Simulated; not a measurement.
HFSSi, SMILES `F[Si]S` (charge 0, multiplicity 1).

Cartesian coordinates (Å):
```xyz
4

F      1.3802    -0.7445    -0.0671
Si     0.9700     0.8181    -0.0242
S     -1.1746     0.6359     0.0571
H     -1.1757    -0.7094     0.0341
```
Charge 0, multiplicity 1.

Frozen-core energies in 6-31g from the program at a geometry from PBE0-D3(BJ)/def2-TZVP; the HF reference has <S^2> = 0.00 and the T1 diagnostic is 0.018.

```
level  energy (Ha)
-----  -----------
HF      -786.39869
MP2     -786.61780
CCSD    -786.63483
```

Question: Estimate the energies of CCSD(T), CCSDT, CCSDT(Q) and CCSDTQ, and give each level's difference from CCSDTQ.

Answer: 
| level | energy (Ha) | difference from CCSDTQ (mHa) |
|---|---|---|
| MP2 | -786.61780 | 23.01 |
| CCSD | -786.63483 | 5.98 |
| CCSD(T) | -786.63968 | 1.13 |
| CCSDT | -786.64018 | 0.63 |
| CCSDT(Q) | -786.64087 | -0.06 |
| CCSDTQ | -786.64081 | 0.00 |
